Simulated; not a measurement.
The numbers below are computed, except where a source is named.
Species: Ra I. Configuration: [Rn] 7s2.

Code: a radial shooting solver on a logarithmic mesh with Libxc functionals. Model: scalar-relativistic Kohn-Sham, PBE, spin-polarised, spherical densities, point nucleus.

Energy parts (hartree):
total: -24974.3111
kinetic: 28897.3435
electron-nucleus: -62837.5198
Hartree: 9402.1275
exchange-correlation: -436.2623

Orbitals (lengths in bohr, moments of r in powers of bohr; <r^-3> diverges for s and p1/2):
| orbital | occ. | eigenvalue (hartree) | <1/r> | <r> | <r^4> | <r^-3> |
|---|---|---|---|---|---|---|
| 1s | 2 | -3830.901 | 113.8 | 0.01455 | 2.466e-07 | - |
| 2s | 2 | -704.0226 | 26.77 | 0.06116 | 0.00003452 | - |
| 2p | 6 | -592.8856 | 22.83 | 0.05640 | 0.00003024 | 39440 |
| 3s | 2 | -174.6354 | 9.896 | 0.1578 | 0.001224 | - |
| 3p | 6 | -143.4297 | 8.773 | 0.1611 | 0.001420 | 9402 |
| 3d | 10 | -114.5741 | 8.180 | 0.1463 | 0.001092 | 1084 |
| 4s | 2 | -42.84611 | 4.297 | 0.3438 | 0.02546 | - |
| 4p | 6 | -32.64098 | 3.815 | 0.3687 | 0.03485 | 2409 |
| 4d | 10 | -21.76686 | 3.443 | 0.3842 | 0.04481 | 250.5 |
| 4f | 14 | -10.01427 | 3.086 | 0.3877 | 0.05760 | 54.32 |
| 5s | 2 | -8.90999 | 1.892 | 0.7314 | 0.5044 | - |
| 5p | 6 | -5.86591 | 1.633 | 0.8256 | 0.8444 | 526.8 |
| 5d | 10 | -2.54313 | 1.322 | 0.9957 | 1.976 | 42.29 |
| 6s | 2 | -1.28497 | 0.7792 | 1.674 | 14.28 | - |
| 6p | 6 | -0.60928 | 0.6119 | 2.096 | 37.77 | 74.51 |
| 7s | 2 | -0.12060 | 0.2630 | 4.738 | 995.4 | - |

The highest occupied level is 7s at -3.282 eV. Summed over all electrons, <r^2> = 109.8 bohr^2, which gives a Langevin (diamagnetic) susceptibility term of -86.9 x 10^-6 cm^3/mol. The density falls to 0.001 e/bohr^3 at r = 5.51 bohr. For comparison, the ionisation energy in NIST's Atomic Spectra Database is 5.278 eV (measured). In exact Kohn-Sham theory the highest level is minus the ionisation energy, but local and semilocal functionals leave it too shallow, through self-interaction and a potential that decays too fast; potentials with the right tail come closer.

Beside tabulated values, note that scalar-relativistic runs lack spin-orbit coupling.

Cost: the calculation behind this needed 0.36 s of wall time on one thread (processor not recorded).
